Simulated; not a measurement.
Reactions of `[SiH3]SCC=S`.

Isolated molecules relaxed with PBE0-D4/def2-TZVP; ΔE leaves out vibrations. CCSD(T)/CBS adds triple-zeta CCSD(T) − MP2 to the extrapolated MP2 energy (def2 sets, frozen cores). This one scheme is used for every species. Each species was taken in one conformer, which may not be the lowest.

Order these by ΔE at CCSD(T)/CBS, lowest first. (Estimate.)
A. `[SiH3]SCC=S` + `OC=S` → `S=COC=S` + `CS[SiH3]`
B. `[SiH3]SCC=S` → `C[SiH2]C(=S)S`
C. `[SiH3]SCC=S` + `[OH][AlH2]` → `[OH][AlH][CH]=S` + `CS[SiH3]`
D. `[SiH3]SCC=S` → `[SiH3]S/C=C/S`
E. `[SiH3]SCC=S` → `C1[SiH2]SCS1`
F. `[SiH3]SCC=S` + CH₃NH₂ → `CNCS[SiH3]` + `C=S`

E (-1.10 eV), C (-0.25 eV), B (-0.16 eV), D (+0.05 eV), A (+0.28 eV), F (+0.42 eV).

Largest T1 diagnostic: 0.018, for `S=COC=S`.

Wall times of runs on species here: PBE0-D4/def2-TZVP vibrational analysis (8 runs), 12 s to 4 min each. They ran on 2 to 4 threads of various AMD EPYC, Arm Neoverse and Intel Xeon processors (where recorded). Some shared hosts; development build.
